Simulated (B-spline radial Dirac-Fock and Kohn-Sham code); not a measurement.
# Lγ1 (L2-N4) energies across the elements Pa to Md

These are calculated numbers from a radial atomic solver; the model is Dirac-Fock (average of configuration) total-energy differences with a finite nucleus, the Breit interaction including its frequency dependence, and self-energy and vacuum-polarisation corrections. Free neutral atoms. Electron correlation is not included.

The screening constant σ is defined by E = 0.1875·Ry·(Z − σ)², the hydrogen-like form of Moseley's law.

```
  Z  element  computed (eV)  tabulated (eV)      √E      σ
 91       Pa        19561.4         19571.0  139.86   3.43
 92        U        20163.3         20169.0  142.00   3.10
 93       Np        20780.5         20784.0  144.15   2.75
 94       Pu        21413.5         21420.0  146.33   2.38
 95       Am        22062.4         22072.0  148.53   2.00
 96       Cm        22727.7         22735.0  150.76   1.61
 97       Bk        23411.1         23416.0  153.01   1.20
 98       Cf              ?               ?       ?      ?
 99       Es        24831.2         24836.0  157.58   0.34
100       Fm        25569.7         25574.0  159.91  -0.12
101       Md        26328.2         26333.0  162.26  -0.59
```

Q: Estimate the missing row, Cf.

A: Computed 24111.9 eV, tabulated 24117.0 eV, √E = 155.28, σ = 0.78.

Tabulated energies: xraylib 4.2 line table, elements in their standard states.
